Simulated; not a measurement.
A geometry optimisation of C2H2FGaMg with PBE0-D3(BJ)/def2-SVP

The starting geometry of this gas-phase singlet was optimised with GFN2-xTB.

| atom | x (Å) | y (Å) | z (Å) |
| --- | --- | --- | --- |
| C | -3.0378 | 1.9076 | -1.9121 |
| C | -2.1869 | 1.0395 | -1.7823 |
| F | -0.6084 | 0.7266 | 0.4942 |
| Ga | -0.4318 | -0.4451 | -1.3422 |
| Mg | -1.9906 | 1.9297 | 0.3070 |
| H | -3.8079 | 2.5701 | -2.2425 |
| H | -2.4499 | 2.8753 | 1.4439 |

Q: Where would you expect an optimisation with PBE0-D3(BJ)/def2-SVP to take it?

A: A bond breaks, giving a structure with F3 bridging Mg5 and Ga4, given below by its coordinates. Contacts that open: C1–Mg5 (2.45 → 3.34 Å).

The energy falls by 0.40 eV over 20 steps:

| step | E − E(last) (eV) |
| --- | --- |
| 1 | 0.399 |
| 3 | 0.121 |
| 5 | 0.102 |
| 7 | 0.092 |
| 9 | 0.078 |
| 12 | 0.041 |
| 14 | 0.016 |
| 16 | 0.005 |
| 18 | 0.000 |
| 20 | 0.000 |

Final geometry (Å):

```yaml
atoms:
  - { symbol: C, position_ang: [-3.1442, 1.8184, -2.3093] }
  - { symbol: C, position_ang: [-2.4482, 1.6020, -1.3155] }
  - { symbol: F, position_ang: [-0.4951, 0.4979, 0.4297] }
  - { symbol: Ga, position_ang: [-0.8161, -0.0857, -1.4610] }
  - { symbol: Mg, position_ang: [-1.7583, 1.8946, 0.7326] }
  - { symbol: H, position_ang: [-3.7465, 1.9980, -3.1851] }
  - { symbol: H, position_ang: [-2.1051, 2.8784, 2.0747] }
```

The end wasn't checked by frequencies. Run with an electronic-structure code, 44 s on 2 threads of Arm Neoverse V2, with other jobs on the host.
